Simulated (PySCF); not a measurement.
Species: C4H9NO2.
Bonds: C1–C2, C2–C3, C2–C4, C2–N5, N5–O6 (double), N5–O7. Hydrogens: H8, H9, H10 on C1; H11, H12, H13 on C3; H14, H15, H16 on C4.

Method used: PBE0-D3(BJ)/def2-SVP geometry optimisation, gas phase in PySCF.

Problem. List the bond lengths, angles and torsions at this level.

Solution. 
| bond | length (Å) | order |
| --- | --- | --- |
| C1–C2, C2–C3, C2–C4 | 1.522 | single |
| C2–N5 | 1.537 | single |
| N5=O6, N5–O7 | 1.208 | double/single |
| C1–H8 and 8 like bonds | 1.099 | single |

Bonds in one row agree within 0.01 Å and their mean is given. Orders are formal, as drawn. A selection of angles:
| angle | degrees |
| --- | --- |
| C2–C1–H8 | 109.3 |
| C2–C1–H9 | 111.0 |
| H8–C1–H9 | 108.2 |
| H8–C1–H10 | 108.9 |
| C1–C2–C3 | 111.5 |
| C1–C2–N5 | 106.0 |
| C4–C2–N5 | 108.9 |
| C2–N5–O6 | 118.4 |
| C2–N5–O7 | 116.4 |
| O6–N5–O7 | 125.2 |

Torsions: C1–C2–N5–O6 120° (anticlinal).

Of the pairs four or more bonds apart, O7···H11 is among the closest relative to their van der Waals radii: 2.52 Å, 93 % of the sum of Bondi's values. N5 (nitro nitrogen) is planar (angles 125.2°, 118.4° and 116.4°, sum 360.0°, 0.00 Å off the plane of its three neighbours).

Point group: Cs (tolerance 0.08 Å). No frequency check.

Run time: the PBE0-D3(BJ)/def2-SVP geometry optimisation behind this (16 atoms in its input) took 41 s (wall time) on one thread of Intel Xeon 6975P-C, with a peak memory of 0.6 GiB. The host was shared with other jobs, which can slow a run.
